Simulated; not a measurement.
Polarisability of neutral arsenic, [Ar] 3d10 4s2 4p3, at imaginary frequency. Method: non-relativistic Kohn-Sham, PBE, spin-polarised, spherical densities, point nucleus; open shells are filled with parallel spins first; computed with a radial shooting solver on a logarithmic mesh with Libxc functionals. Response by self-consistent Sternheimer equations with the Hartree and adiabatic LDA kernel.

| w (hartree) | alpha1(iw) (bohr^3) |
|---|---|
| 0.00266 | 33.44 |
| 0.0143 | 33.37 |
| 0.0360 | 32.95 |
| 0.0697 | 31.68 |
| 0.118 | 28.98 |
| 0.186 | 24.65 |
| 0.280 | 19.19 |
| 0.413 | 13.59 |
| 0.605 | 8.755 |
| 0.892 | 5.159 |
| 1.35 | 2.813 |
| 2.12 | 1.433 |
| 3.59 | 0.6718 |
| 6.94 | 0.2624 |
| 17.5 | 0.06183 |

Static values: alpha1 = 33.45 bohr^3 (4.956 angstrom^3; uncoupled 48.60). C6 = 284.5, triple-dipole C9 = 6797 atomic units. One-pole (London) frequency 4 C6 / (3 alpha1^2) = 0.339 hartree, against 0.219 for minus the highest occupied eigenvalue. Recommended static value: 30 bohr^3 (Schwerdtfeger and Nagle, 2023 table).

Timing: the calculation behind this needed 0.98 s on one thread (processor not recorded).
